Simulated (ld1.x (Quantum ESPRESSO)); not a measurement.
**neptunium (Np), TM: configuration errors across variants**

ld1.x (Quantum ESPRESSO) 7.5 input, shortened:

```
&input
   title='Np', zed=93., rel=2, dft='PBESOL', iswitch=3,
   config='[Rn] 5f4 6d1 7s1.75 7p0', rel_dist='average'
 /
 &inputp
   pseudotype=2, tm=.true., lloc=0,
   nlcc=.false.
 /
4
6P  2  1   6.00   0.00  1.65  1.65  0.0
6D  3  2   1.00   0.00  4.20  4.20  0.0
5F  4  3   4.00   0.00  1.70  1.70  0.0
6S  1  0   2.00   0.00  2.00  2.00  0.0
 &test
   configts(1)='5f4 6s2 6p6 6d1 7s1.75 7p0'
 /
```

Open shells are filled in proportion to 2j + 1 (rel_dist='average').

Occupied shells without a wave of their own: 7s. They enter only through the test configuration that unscreens the potential.

All-electron excitation energies from the reference (eV): (1) 5f4 6s2 6p6 6d1 7s1 7p0 5.626; (2) 5f4 6s2 6p6 6d1 7s0 7p0 17.866; (3) 5f3 6s2 6p6 6d2 7s1 7p0 9.119; (4) 5f3 6s2 6p6 6d2 7s2 7p0 1.780; (5) 5f4 6s2 6p6 6d2 7s0 7p0 7.264.

For the base: The 7s level has no wave, so the channel is fitted at the deeper level alone: the likely source of the large errors.

Tests that are not counted but printed errors over 1 eV. “base”: 5f4 6s2 6p6 6d1 7s2 7p0 (converged, but collapsed or in another state, printed error -35.4 eV); 5f4 6s2 6p6 6d0 7s2 7p1 (an occupied level unbound or not found, printed error -1608 eV). “all radii scaled by about 0.82 (s 1.64, p 1.36, d 3.46, f 1.40 bohr)”: 5f4 6s2 6p6 6d0 7s2 7p1 (an occupied level unbound or not found, printed error -35.0 eV). “all radii scaled by about 0.89 (s 1.78, p 1.46, d 3.74, f 1.52 bohr)”: 5f4 6s2 6p6 6d0 7s2 7p1 (pseudo-atom not self-consistent, printed error +27.5 eV). “all radii scaled by about 0.96 (s 1.92, p 1.58, d 4.04, f 1.64 bohr)”: 5f4 6s2 6p6 6d0 7s2 7p1 (an occupied level unbound or not found, printed error -36.5 eV).

6 further variants failed, have other tests or too few solved ones, and are left out.

The file “base” misses its own reference levels by 0.6 eV. The file “all radii scaled by about 0.96 (s 1.92, p 1.58, d 4.04, f 1.64 bohr)” misses its own reference levels by 0.4 eV.

Errors AE − PS in meV (a dash: test not solved or not reliable):

| change | (1) | (2) | (3) | (4) | (5) | bound ghosts |
| --- | --- | --- | --- | --- | --- | --- |
| base | -512 | -1531 | -668 | +180 | -1131 | not determined |
| all radii scaled by about 0.82 (s 1.64, p 1.36, d 3.46, f 1.40 bohr) | -94 | -280 | -148 | +8.7 | -211 | not determined |
| all radii scaled by about 0.89 (s 1.78, p 1.46, d 3.74, f 1.52 bohr) | -173 | -515 | -248 | +39 | -383 | not determined |
| all radii scaled by about 0.96 (s 1.92, p 1.58, d 4.04, f 1.64 bohr) | -334 | -997 | -450 | +103 | -736 | not determined |

**Question.** Give the same row for: all radii scaled by about 0.77 (s 1.54, p 1.28, d 3.24, f 1.32 bohr).

**Answer.** -70, -209, -119, -1.1, -160; bound ghosts: not determined. Not counted: 5f4 6s2 6p6 6d0 7s2 7p1 (pseudo-atom not self-consistent, printed error -1598 eV).

Timing: 5 timed runs behind this needed 7.9 to 20 s of wall time each (median 8.2 s), on one thread (processor not recorded).
